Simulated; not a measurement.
Cu14+, configuration [Ne] 3s2 3p2 4p1 (not the ground configuration).

Calculated with a radial shooting solver on a logarithmic mesh with Libxc functionals: non-relativistic Kohn-Sham, MS2 meta-GGA, spin-unpolarised, spherical densities, point nucleus; meta-GGA in the generalised Kohn-Sham scheme.

Energy parts (Ry):
| part | energy |
|---|---|
| total | -3077.66044 |
| kinetic | 3076.49312 |
| electron-nucleus | -6795.30665 |
| Hartree | 744.15282 |
| exchange-correlation | -102.99972 |

Orbitals (lengths in bohr, moments of r in powers of bohr; r(max) is where P^2 peaks; r(90%) holds 90 % of the orbital's charge):
| orbital | occ. | eigenvalue (Ry) | r(max) | r(90%) | <r^2> | <r^4> |
|---|---|---|---|---|---|---|
| 1s | 2 | -680.7986 | 0.03488 | 0.0941 | 0.003745 | 0.00003578 |
| 2s | 2 | -112.8629 | 0.1985 | 0.363 | 0.06530 | 0.007299 |
| 2p | 6 | -103.2910 | 0.1592 | 0.334 | 0.05156 | 0.005265 |
| 3s | 2 | -37.65865 | 0.5682 | 0.889 | 0.4256 | 0.2667 |
| 3p | 2 | -34.54721 | 0.5546 | 0.894 | 0.4194 | 0.2687 |
| 3d | 0 | -29.87808 | 0.4657 | 0.854 | 0.3590 | 0.2186 |
| 4s | 0 | -18.07939 | 1.203 | 1.71 | 1.660 | 3.775 |
| 4p | 1 | -16.89543 | 1.222 | 1.75 | 1.721 | 4.117 |

The highest occupied level is 4p at -229.87 eV. The configuration is held as typed, so some empty levels lie below it. Summed over all electrons, <r^2> = 3.859 bohr^2, which gives a Langevin (diamagnetic) susceptibility term of -3.06 x 10^-6 cm^3/mol.

The calculation behind this took 0.04 s (wall time) on one thread (processor not recorded).
